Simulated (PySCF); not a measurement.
## Ionisation energy of Ds⁹⁵⁺ by level of theory

Ds⁹⁵⁺ [Ne] 3s2 3p3 (4S) → Ds⁹⁶⁺ [Ne] 3s2 3p2 (3P), as a difference of total energies. Computed with PySCF 2.14 in an uncontracted even-tempered set (16 s from 41 bohr⁻², ratio 2.5; 13 p from 54 bohr⁻², ratio 2.5; 4 d from 200 bohr⁻², ratio 2.7; 4 f from 300 bohr⁻², ratio 2.7), with scalar relativity by spin-free X2C-1e. Correlated levels: outer shells: 1s2 frozen; virtual orbitals above 40 to 60 times the deepest correlated orbital energy dropped. The calculations carry no spin-orbit coupling.

```tsv
method	ionisation energy (eV)
UHF	16228.4
MP2 (outer shells)	16229.4
SCS-MP2 (outer shells)	16229.1
CCSD (outer shells)	16229.4
CCSD(T) (outer shells)	16229.4
```

Spin-orbit coupling is strong in these open shells (close to jj coupling). The scalar numbers leave it out and a first-order estimate fails, so it can dominate the gap to the real levels.

The ground level that NIST lists for one species does not belong to the high-spin term computed here, so part of any gap is the choice of state.

Breit and QED terms and the two-electron picture change are absent.

For comparison: 15500 ± 400 eV (theoretical estimate listed by NIST; NIST Atomic Spectra Database, ionization energies).
